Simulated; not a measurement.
Calculated with an electronic-structure code (gas phase, PBE0-D4/def2-TZVP geometries, no zero-point term in ΔE). CCSD(T)/CBS adds triple-zeta CCSD(T) − MP2 to the extrapolated MP2 energy (def2 sets, frozen cores). Functionals use def2-TZVPP. B3LYP here is the variant with VWN-RPA as its local correlation; programs differ in this. One conformer a species, not always the lowest.

Consider the formal exchange of groups at a C–Si bond: `C[SiH2]C(O)O` + `BSB` → `BSBC` + `OC(O)[SiH3]`.

Q: Is it downhill or uphill in electronic energy at CCSD(T)/CBS, and by how much? (Estimate.)

A: the program gave: Downhill: ΔE = -7.6 kJ/mol.

Q: What do these levels give: PBE-D4, ωB97X-V, ωB97M-V, r2SCAN, B3LYP, MP2/def2-TZVPP, CCSD(T)/def2-TZVPP, HF/def2-QZVPP, MP2/def2-QZVPP, SCS-MP2/def2-QZVPP, HF/CBS(def2), MP2/CBS(def2)? (An estimate is asked.)

A: Computed: PBE-D4 -12.5, ωB97X-V -8.6, ωB97M-V -8.2, r2SCAN -11.3, B3LYP -11.5, MP2/def2-TZVPP -7.2, CCSD(T)/def2-TZVPP -7.8, HF/def2-QZVPP -8.6, MP2/def2-QZVPP -7.1, SCS-MP2/def2-QZVPP -6.9, HF/CBS(def2) -8.6, MP2/CBS(def2) -7.0 kJ/mol.

Largest T1 diagnostic among the species: 0.014.

Wall-clock times of runs on species here (7 to 13 atoms): PBE-D4/def2-TZVPP single point (4 runs), 1.5 to 3.3 s each; CCSD(T)/def2-TZVPP single point (4 runs), 13 s to 2.1 min each. They ran on 2 to 4 threads of various Arm Neoverse and Intel Xeon processors. The hosts were shared, and the program was a development build.
